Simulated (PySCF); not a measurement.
## From orbital energies to the Hartree-Fock energy

System: CH$_{2}$Cl, charge -1, singlet, at a GFN2-xTB geometry. Level: DF-HF/def2-TZVPD (PySCF). Sums are taken with unrounded values, so a last digit can differ.

Occupied orbital energies (Eh, each doubly occupied): -104.58453, -11.00788, -10.31198, -7.77882, -7.77803, -7.77790, -0.85864, -0.60844, -0.32243, -0.28015, -0.23713, -0.19724, -0.07706. One-electron energy -778.00416 Eh, nuclear repulsion 42.33847 Eh.

**Question.** Work out the total energy, and say why twice the sum of orbital energies isn't the electronic energy.

**Answer.** Twice the sum of the occupied levels is -303.64049 Eh. It holds the one-electron energy once and the electron-electron energy twice, since each pair is counted from both sides: 2Σε = E1 + 2 E2. So E2 = (-303.64049 - (-778.00416))/2 = 237.18184 Eh, and E = E1 + E2 + E_nuc = -498.48385 Eh. PySCF's converged energy is -498.48385 Eh.
